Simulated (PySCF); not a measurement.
Isomers of C6H5NO2. Method used: TDDFT wB97X-D/def2-SVPD, vertical, gas phase, core orbitals frozen in the response (PySCF). Geometries: PBE0-D3(BJ)/def2-SVP; one conformer of each isolated species. Triplets are in the Tamm–Dancoff approximation.

A. `O=COc1ccncc1`
B. `O=[N+]([O-])C1=CC=CC=C1`
C. `O=C(O)c1ccccn1`
D. `CC1=COC(=O)[C@@H]1C#N`

Lowest singlet levels (six at most, fewer where fewer were computed) with oscillator strengths:

1. 4.08 eV (f 0.000); 4.56 eV (f 0.000); 4.88 eV (f 0.019); 5.22 eV (f 0.220); 6.29 eV (f 0.005); 6.62 eV (f 0.165); T1 3.54 eV
2. 4.44 eV (f 0.001); 5.18 eV (f 0.002); 5.34 eV (f 0.104); 5.35 eV (f 0.000); 5.96 eV (f 0.116); 6.95 eV (f 0.273); T1 3.93 eV
3. 5.11 eV (f 0.002); 5.36 eV (f 0.000); 5.55 eV (f 0.020); 5.68 eV (f 0.003); 6.13 eV (f 0.106); 6.86 eV (f 0.425); T1 4.31 eV
4. 5.58 eV (f 0.038); 5.68 eV (f 0.058); 6.96 eV (f 0.021); 7.04 eV (f 0.088); 7.45 eV (f 0.019); 7.51 eV (f 0.031)

Question: Match each spectrum to its molecule.

Answer: 1 = B, 2 = C, 3 = A, 4 = D.
- A: S1 at 5.11 eV, HOMO→LUMO (81%), HOMO→LUMO+2 (13%); Löwdin shares by element: HOMO nitrogen 59%, carbon 25% or more (atoms not listed hold the other 16%); LUMO carbon 32% or more, nitrogen 14%, oxygen 14% or more (atoms not listed hold the other 40%); HOMO -9.58 and LUMO 0.38 eV; point group Cs, 1 of its 6 listed states under f = 0.0005.
- B: S1 at 4.08 eV, HOMO-2→LUMO (90%), HOMO-2→LUMO+2 (9%); Löwdin shares by element: HOMO carbon 81% or more (atoms not listed hold the other 19%); LUMO oxygen 38%, nitrogen 24%, carbon 9% or more (atoms not listed hold the other 29%); HOMO -9.94 and LUMO -0.90 eV; point group C2v, 2 of its 6 listed states under f = 0.0005.
- C: S1 at 4.44 eV, HOMO→LUMO (96%); Löwdin shares by element: HOMO nitrogen 48%, carbon 17% or more, oxygen 12% or more (atoms not listed hold the other 23%); LUMO carbon 45% or more, nitrogen 14% (atoms not listed hold the other 42%); HOMO -9.62 and LUMO -0.14 eV; point group Cs, 1 of its 6 listed states under f = 0.0005.
- D: S1 at 5.58 eV, HOMO→LUMO (46%), HOMO-1→LUMO (40%); Löwdin shares by element: HOMO carbon 61% or more, oxygen 19% or more (atoms not listed hold the other 20%); LUMO carbon 47% or more, oxygen 18% or more (atoms not listed hold the other 35%); HOMO -9.59 and LUMO 0.48 eV.

Time and hardware: 4 timed runs behind this (TDDFT wB97X-D/def2-SVPD; inputs of 14 atoms) took 2.4 to 3.7 min of wall time each, on one thread of Arm Neoverse V1 or Intel Xeon Platinum 8559C (where recorded). Some hosts were shared with other jobs.
